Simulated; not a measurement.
Results of a calculation; reference values are marked as such.
The seaborgium ion Sg2+, configuration [Rn] 5f14 6d0.5 7s2 7p1.5 (fractional occupations, a model configuration).

Level of theory: scalar-relativistic Kohn-Sham, PBEsol, spin-unpolarised, spherical densities, point nucleus (a radial shooting solver on a logarithmic mesh with Libxc functionals).

Energy parts (hartree):
| part | energy |
|---|---|
| total | -40523.6553 |
| kinetic | 51888.1794 |
| electron-nucleus | -106384.8728 |
| Hartree | 14578.2887 |
| exchange-correlation | -605.2506 |

Orbitals (lengths in bohr, moments of r in powers of bohr; r(max) is where P^2 peaks):
orbital  occ.  eigenvalue (hartree)      <r^2>    r(max)
1s          2             -6119.084  0.0001686  0.006027
2s          2             -1213.755   0.002474   0.03797
2p          6             -941.5584   0.002456   0.03433
3s          2             -320.5421    0.01600    0.1091
3p          6             -247.3959    0.01854    0.1161
3d         10             -198.6202    0.01570   0.09578
4s          2             -89.11646    0.07193    0.2418
4p          6             -65.43859    0.08879    0.2668
4d         10             -46.85552    0.09574    0.2693
4f         14             -28.80597    0.08823    0.2282
5s          2             -22.35556     0.2846    0.4861
5p          6             -14.62483     0.3768    0.5516
5d         10              -8.05929     0.4967    0.6105
6s          2              -4.31679      1.281    0.9941
6p          6              -2.41156      2.019     1.210
5f         14              -2.05076     0.8675    0.7035
7s          2              -0.94477      7.116     2.299
6d        0.5              -0.93915      4.254     1.620
7p        1.5              -0.57981      12.23     3.015

The highest occupied level is 7p at -15.778 eV. Summed over all electrons, <r^2> = 72.51 bohr^2, which gives a Langevin (diamagnetic) susceptibility term of -57.4 x 10^-6 cm^3/mol.

Time and hardware: the calculation behind this took 0.2 s (wall time) on one thread (processor not recorded).
